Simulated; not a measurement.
Reactions of ClH5OSi2, SMILES `O[SiH2][SiH2]Cl`.

Calculated with an electronic-structure code (gas phase, PBE0-D4/def2-TZVP geometries, no zero-point term in ΔE). CCSD(T)/CBS is the MP2 limit (def2-TZVPP, def2-QZVPP) plus CCSD(T) − MP2 in def2-TZVPP, frozen cores. This one scheme is used for every species. DFT in def2-TZVPP. B3LYP here is the variant with VWN-RPA as its local correlation; programs differ in this. def2 core potentials past Kr. For In, Se outer-core shells are correlated without core-valence functions, which leaves a few kJ/mol of doubt a bond. Scalar relativity is left out up to krypton. One conformer a species, not always the lowest. Close contacts that the SMILES don't draw, and that count in the energies: S···Al 2.52 Å in `[CH3][Al]([CH3])[CH2]S`; Cl···Al 2.50 Å in `[CH3][Al]([CH3])[CH2]Cl`.

```json
{"reaction": "`O[SiH2][SiH2]Cl` + `O=CO` → `O=CO[SiH2][SiH2]O` + HCl", "B3LYP-D4 (eV)": "0.01", "PBE-D4 (eV)": "0.10", "PBE0-D4 (eV)": "0.10", "CCSD(T)/CBS(def2) (eV)": "0.02"}
{"reaction": "`O[SiH2][SiH2]Cl` + `NCF` → `FCN[SiH2]Cl` + `O[SiH3]`", "B3LYP-D4 (eV)": "-0.58", "PBE-D4 (eV)": "-0.40", "PBE0-D4 (eV)": "-0.47", "CCSD(T)/CBS(def2) (eV)": "-0.63"}
{"reaction": "`O[SiH2][SiH2]Cl` + H₂Se → `O[SiH2][SeH]` + `[SiH3]Cl`", "B3LYP-D4 (eV)": "-0.73", "PBE-D4 (eV)": "-0.66", "PBE0-D4 (eV)": "-0.71", "CCSD(T)/CBS(def2) (eV)": "-0.80"}
{"reaction": "`O[SiH2][SiH2]Cl` + `N[SiH3]` → `[SiH3]N[SiH2]Cl` + `O[SiH3]`", "B3LYP-D4 (eV)": "-0.80", "PBE-D4 (eV)": "-0.61", "PBE0-D4 (eV)": "-0.68", "CCSD(T)/CBS(def2) (eV)": "-0.84"}
{"reaction": "`O[SiH2][SiH2]Cl` + `CCO` → `C[SiH](Cl)[SiH2]O` + CH₃OH", "B3LYP-D4 (eV)": "-0.40", "PBE-D4 (eV)": "-0.40", "PBE0-D4 (eV)": "-0.40", "CCSD(T)/CBS(def2) (eV)": "-0.39"}
{"reaction": "`O[SiH2][SiH2]Cl` + PH₃ → `P[SiH2]Cl` + `O[SiH3]`", "B3LYP-D4 (eV)": "-0.23", "PBE-D4 (eV)": "-0.20", "PBE0-D4 (eV)": "-0.23", "CCSD(T)/CBS(def2) (eV)": "-0.28"}
{"reaction": "`O[SiH2][SiH2]Cl` + `OC(O)F` → `O[SiH2]OC(O)F` + `[SiH3]Cl`", "B3LYP-D4 (eV)": "-1.25", "PBE-D4 (eV)": "-1.00", "PBE0-D4 (eV)": "-1.08", "CCSD(T)/CBS(def2) (eV)": "-1.27"}
{"reaction": "`O[SiH2][SiH2]Cl` + `[CH3][Al]([CH3])[CH2]S` → `O[SiH2][SiH2]S` + `[CH3][Al]([CH3])[CH2]Cl`", "B3LYP-D4 (eV)": "0.53", "PBE-D4 (eV)": "0.51", "PBE0-D4 (eV)": "0.54", "CCSD(T)/CBS(def2) (eV)": "0.55"}
{"reaction": "`O[SiH2][SiH2]Cl` + `BNCC` → `BN(CC)[SiH2]Cl` + `O[SiH3]`", "B3LYP-D4 (eV)": "-0.52", "PBE-D4 (eV)": "-0.32", "PBE0-D4 (eV)": "-0.40", "CCSD(T)/CBS(def2) (eV)": "-0.58"}
{"reaction": "`O[SiH2][SiH2]Cl` + `C[N](C)[In]([OH])[O][SiH3]` → `O[SiH2][SiH2]O[SiH3]` + `C[N](C)[In]([OH])[Cl]`", "B3LYP-D4 (eV)": "-0.87", "PBE-D4 (eV)": "-0.76", "PBE0-D4 (eV)": "-0.82", "CCSD(T)/CBS(def2) (eV)": "-0.78"}
```

Largest T1 diagnostic: 0.016, for `O=CO`.

Wall times of runs on species here (2 to 17 atoms): PBE0-D4/def2-TZVPP single point (27 runs), 0.2 to 4.9 s each on 2 to 4 threads, plus one NVIDIA H100 GPU for 4 of the runs; B3LYP-D4/def2-TZVPP single point (27 runs), 0.25 to 8 s each on 2 to 4 threads, plus one NVIDIA H100 GPU for 4 of the runs; CCSD(T)/def2-QZVPP single point (7 runs), 0.95 s to 8 min each on 2 to 4 threads; PBE0-D4/def2-TZVP vibrational analysis (20 runs), 1.5 s to 4 min each on 2 to 4 threads. They ran on various AMD EPYC and Arm Neoverse processors (where recorded). Some hosts and some GPUs were shared with other jobs. The program was a development build.
